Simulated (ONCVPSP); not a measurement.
## Before and after: ONCV potential for Ac (Z = 89)

| Quantity | Value |
| --- | --- |
| Element | actinium (Ac) |
| Generator | ONCVPSP 4.0.1 |
| Type | optimised norm-conserving Vanderbilt (ONCV) |
| Functional | PBE |
| Relativity | scalar-relativistic |
| Frozen core | [Xe] 4f14 5d10 |
| Valence charge | 11 |
| Reference configuration | 6s2 6p6 6d1 7s1.5 (charge +0.5) |
| Partial waves | 6s+7s: rc 2.15 bohr, ncon 3, nbas 8, qcut 5 1/bohr, 2 projectors; 6p: rc 2.05 bohr, ncon 3, nbas 8, qcut 4.6 1/bohr, 2 projectors, debl 0.8 Ha; 6d: rc 3.55 bohr, ncon 4, nbas 8, qcut 4.2 1/bohr, 1 projector; f scattering state at 0.33 Ha: rc 2.70 bohr, ncon 4, nbas 9, qcut 4.3 1/bohr, 2 projectors, debl 3.4 Ha |
| Local potential | polynomial inside 1.65 bohr (lpopt 5, dvloc0 0 Ha) |
| Core correction | polynomial model core, fcfact 0.15 |

In the p channel the program set the typed energies aside and used -0.841, 0.250 Ha. In the f channel the program set the typed energies aside and used -0.097, 3.303 Ha.

Change: all radii but the core radius scaled by about 1.20 (s 2.58, p 2.46, d 4.26, f 3.24 bohr); local potential polynomial inside 1.98 bohr (lpopt 5, dvloc0 0 Ha).

Cutoffs: the cutoffs (Ha) at which the residual kinetic energy of the hardest occupied pseudo-wave falls to 1 and 0.1 mHa per electron; they do not see the model core or the augmentation charge, which bear on the density cutoff. Errors are all-electron minus pseudo energies relative to the spin-unpolarised reference configuration.

**Question.** What does the change do?

**Answer.** The potential gets softer (9.5 Ha and 24 Ha → 8.0 Ha and 9.6 Ha); the bound ghost in s disappears; of the 4 tests that both files solve, the error grows in 1 and shrinks in 0 by more than 15 % and 0.3 meV (median size 3.1 → 3.7 meV). A larger radius leaves more room for a smooth pseudo-wave, so fewer plane waves are needed.

| quantity | base | changed |
| --- | --- | --- |
| cutoff, loose | 9.5 Ha | 8.0 Ha |
| cutoff, tight | 24 Ha | 9.6 Ha |
| loose cutoff by channel | s 9.5 Ha, p 9.2 Ha, d 4.0 Ha | s 8.0 Ha, p 7.1 Ha, d 4.0 Ha |
| bound ghosts | s | none |
| GHOST(+) flags under 300 eV | p at 84.5 eV | s at 55.8 eV |
| error for 6s2 6p6 6d1 7s2, meV [ΔE -2.54 eV] | +0.7 | +0.6 |
| error for 6s2 6p6 6d1 7s1, meV [ΔE 3.72 eV] | -1.1 | -1.2 |
| error for 6s2 6p6 6d1 7s0, meV [ΔE 14.97 eV] | -5.0 | -6.2 |
| error for 6s2 6p6 6d0 7s0, meV [ΔE 32.05 eV] | -8.0 | -7.6 |
| rms error of d²Exc/dni dnj with the model core, mHa | 0.42 | 0.68 |

Base: The cutoffs count occupied waves only; projector 2 of the f channel, the hardest unoccupied one, needs 62 Ha at the loose tolerance. Changed file: The cutoffs count occupied waves only; projector 2 of the f channel, the hardest unoccupied one, needs 42 Ha at the loose tolerance. A true bound ghost makes a file unfit for plane-wave use even where its test errors are small: the radial tests pick states by their node count and pass the ghost by.

Cost: of two timed runs behind this, the shorter took 6.4 s of wall time and the longer 6.9 s, on one thread (processor not recorded).
